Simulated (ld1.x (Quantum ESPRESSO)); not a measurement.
## hafnium: PAW pseudisation with PBE, fully relativistic reference atom.

* Element: hafnium (Hf)
* Generator: ld1.x (Quantum ESPRESSO) 7.5
* Type: PAW
* Functional: PBE
* Relativity: fully relativistic
* Frozen core: [Xe] 4f14
* Valence charge: 4
* Reference configuration: 5d2 6s2 6p0
* Partial waves: 6s (bound): rcut 2.00, rcutus 2.15 bohr; 6s channel at 0.25 Ry: rcut 2.00, rcutus 2.15 bohr; 6p (bound, empty): rcut 4.15, rcutus 4.35 bohr; 6p channel at 0.55 Ry: rcut 4.15, rcutus 4.35 bohr; 5d (bound): rcut 2.55, rcutus 3.30 bohr; 5d channel at 0.25 Ry: rcut 2.55, rcutus 3.30 bohr
* Local potential: all-electron potential smoothed inside 1.95 bohr (lloc = -2)
* Core correction: a·sin(br)/r model core inside 1.40 bohr
* Augmentation charge: PSQ, inside the norm-conserving radii

Open shells are filled in proportion to 2j + 1 (rel_dist='average').

All-electron outer shells of the reference configuration (PBE, scalar-relativistic, ld1.x):

```json
{"shell": "5p", "level (eV)": "-35.57", "outermost node (bohr)": "0.60", "outermost maximum (bohr)": "1.16"}
{"shell": "4f", "level (eV)": "-16.83", "outermost node (bohr)": "–", "outermost maximum (bohr)": "0.45"}
{"shell": "6s", "level (eV)": "-5.11", "outermost node (bohr)": "1.37", "outermost maximum (bohr)": "2.89"}
{"shell": "5d", "level (eV)": "-2.69", "outermost node (bohr)": "0.67", "outermost maximum (bohr)": "1.69"}
{"shell": "6p", "level (eV)": "-1.40", "outermost node (bohr)": "1.66", "outermost maximum (bohr)": "4.05"}
```

(1) Is a potential produced?

## Answers

(1) No. ld1.x (Quantum ESPRESSO) 7.5 stopped with "run_pseudo: Errors in PS-KS equation": the pseudo-atom solver did not find the valence states with the expected number of nodes, which is the usual sign of a ghost state. Before that it printed "Warning: n=1, l=0 expected 0 nodes, found 1".

Run time: a run of the calculation behind this lasted 1.6 s of wall time on one thread (processor not recorded).
